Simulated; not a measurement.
Reactions of CH5FSSi (`C[SiH](F)S`).

Gas-phase electronic energies from the program, PBE0-D4/def2-TZVP geometries. CBS: MP2 limit from def2 TZ/QZ plus the TZ coupled-cluster correction, frozen cores. This one scheme is used for every species. DFT in def2-TZVPP. B3LYP here is the variant with VWN-RPA as its local correlation; programs differ in this. For Se outer-core shells are correlated without core-valence functions, which leaves a few kJ/mol of doubt a bond. Scalar relativity is left out up to krypton. One conformer a species, not always the lowest.

```
                                       reaction  B3LYP-D4 (kcal/mol)  CCSD(T)/CBS(def2) (kcal/mol)
   `C[SiH](F)S` + H₂Se → `C[SiH](S)[SeH]` + H–F                 19.7                          17.5
        `C[SiH](F)S` + H₂O → `O[SiH](F)S` + CH₄                -26.9                         -25.6
                `C[SiH](F)S` → CH₃SH + `F[SiH]`                 77.6                          80.1
`C[SiH](F)S` + `N=C=O` → `C[SiH](F)N=C=O` + H₂S                -10.2                          -9.9
                  `C[SiH](F)S` → `C[Si]F` + H₂S                 61.0                          63.1
```

Largest T1 diagnostic: 0.018, for `N=C=O`.

Wall-clock times of runs on species here (2 to 10 atoms): PBE0-D4/def2-TZVPP single point (13 runs), 0.15 to 4.2 s each; PBE0-D4/def2-TZVP vibrational analysis (12 runs), 0.8 s to 2.2 min each. They ran on 2 to 4 threads of various AMD EPYC, Arm Neoverse and Intel Xeon processors (where recorded). Some hosts were shared, and the program was a development build.
